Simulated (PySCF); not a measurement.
Cl₄Sn (SMILES [Cl][Sn]([Cl])([Cl])[Cl]), singlet, geometry from GFN2-xTB (such geometries of metal compounds can be far from the true shape) (all electrons, no relativity).

The PySCF input:
```python
from pyscf import gto, scf, dft

mol = gto.M(
    atom='''
Cl   -1.800326   -0.844165   -1.188518
Sn    0.000000    0.000000   -0.000000
Cl   -0.316765    2.263579    0.377138
Cl    1.945281   -0.315132   -1.217759
Cl    0.171811   -1.104282    2.029139
''',
    basis='sto-3g',
    charge=0,
    spin=0,
    verbose=4,
)

mf = dft.RKS(mol)
mf.xc = 'bhandhlyp'
mf.kernel()
```

Question: What does this run give for the Mulliken (on the basis functions themselves) charges in atom order, HOMO-LUMO gap, number of basis functions, nuclear repulsion energy, total energy?

Answer: 
```
Property                                                                                                          Result
------------------------------------------------------------------  ----------------------------------------------------
Mulliken (on the basis functions themselves) charges in atom order  Cl1 -0.33, Sn2 1.34, Cl3 -0.33, Cl4 -0.33, Cl5 -0.33
HOMO-LUMO gap                                                                                                   10.37 eV
number of basis functions                                                                                             63
nuclear repulsion energy                                                                                    1019.2400 Eh
total energy                                                                                               -7786.6198 Eh
```
